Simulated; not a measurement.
Reactions of `NCB(N)O`.

Program: an electronic-structure code. Geometries: PBE0-D4/def2-TZVP. ΔE: electronic, gas phase. CCSD(T)/CBS is the MP2 limit (def2-TZVPP, def2-QZVPP) plus CCSD(T) − MP2 in def2-TZVPP, frozen cores. This one scheme is used for every species. Functionals use def2-TZVPP. Elements past krypton have def2 core potentials. For Sn outer-core shells are correlated without core-valence functions, which leaves a few kJ/mol of doubt a bond. One conformer a species, not always the lowest.

```tsv
reaction	B2PLYP (eV)	HF/CBS(def2) (eV)	ωB97X-V (eV)	PBE-D4 (eV)
`NCB(N)O` + `BO` → `BOCN` + `NBO`	0.49	0.38	0.51	0.53
`NCB(N)O` + `CBN` → `NBCCN` + `NBO`	0.48	0.40	0.47	0.52
`NCB(N)O` + `FC[NH][SnH3]` → `NB(O)NCF` + `N[CH2][SnH3]`	-0.45	-0.52	-0.42	-0.42
`NCB(N)O` + `O[SiH3]` → `NB(O)O[SiH3]` + CH₃NH₂	-1.14	-1.40	-1.10	-0.99
```

Question: Give the CCSD(T)/CBS values in the same order. (Estimate.)

Answer: Computed: 0.56, 0.47, -0.45, -1.11 eV.

Largest T1 diagnostic: 0.014, for `BO`.

Wall-clock times of runs on species here: CCSD(T)/def2-TZVPP single point (12 runs), 2.5 s to 2.6 min each. They ran on 2 to 4 threads of various Arm Neoverse and Intel Xeon processors (where recorded). Some shared hosts; development build.
